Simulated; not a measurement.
The numbers below are computed, except where a source is named.
Species: the platinum ion Pt2+. Configuration: [Xe] 4f14 5d8 (the NIST ground configuration). Level of theory: scalar-relativistic Kohn-Sham, AM05, spin-polarised, spherical densities, finite nucleus; open shells are filled with parallel spins first (spin-orbit coupling, left out, can overturn this in heavy ions); Fermi nuclear charge, rms radius 5.427 fm (a radial shooting solver on a logarithmic mesh with Libxc functionals).

Unscreened Slater integrals over Kohn-Sham orbitals (hartree). They are taken over the spin-up orbitals. Empty in this configuration: 6s.

| integral | value |
|---|---|
| F0(5d,5d) | 0.58414 |
| F2(5d,5d) | 0.30213 |
| F4(5d,5d) | 0.19951 |
| F0(5d,5p) | 0.67060 |
| F2(5d,5p) | 0.32831 |
| G1(5d,5p) | 0.39235 |
| G3(5d,5p) | 0.24234 |
| F0(5d,4f) | 0.75921 |
| F2(5d,4f) | 0.17329 |
| F4(5d,4f) | 0.080117 |
| G1(5d,4f) | 0.056709 |
| G3(5d,4f) | 0.053091 |
| G5(5d,4f) | 0.042384 |
| F0(5d,6s) | 0.42664 |
| G2(5d,6s) | 0.10818 |
| F0(5p,5p) | 0.81752 |
| F2(5p,5p) | 0.44023 |
| F0(5p,4f) | 1.0077 |
| F2(5p,4f) | 0.31317 |
| G2(5p,4f) | 0.12128 |
| G4(5p,4f) | 0.10199 |
| F0(5p,6s) | 0.45135 |
| G1(5p,6s) | 0.036109 |
| F0(4f,4f) | 1.7737 |
| F2(4f,4f) | 0.87672 |
| F4(4f,4f) | 0.55733 |
| F6(4f,4f) | 0.40310 |
| F0(4f,6s) | 0.47994 |
| G3(4f,6s) | 0.014220 |
| F0(6s,6s) | 0.36612 |

Derived for the open shells (J is the average intra-shell exchange parameter used in DFT+U). 5d: Racah B = F2/49 - 5 F4/441 = 0.003904 hartree, C = 35 F4/441 = 0.01583 hartree, C/B = 4.06, F4/F2 = 0.660, J = (F2 + F4)/14 = 0.03583 hartree.

Time and hardware: the run behind this needed 0.32 s of wall time on one thread (processor not recorded).
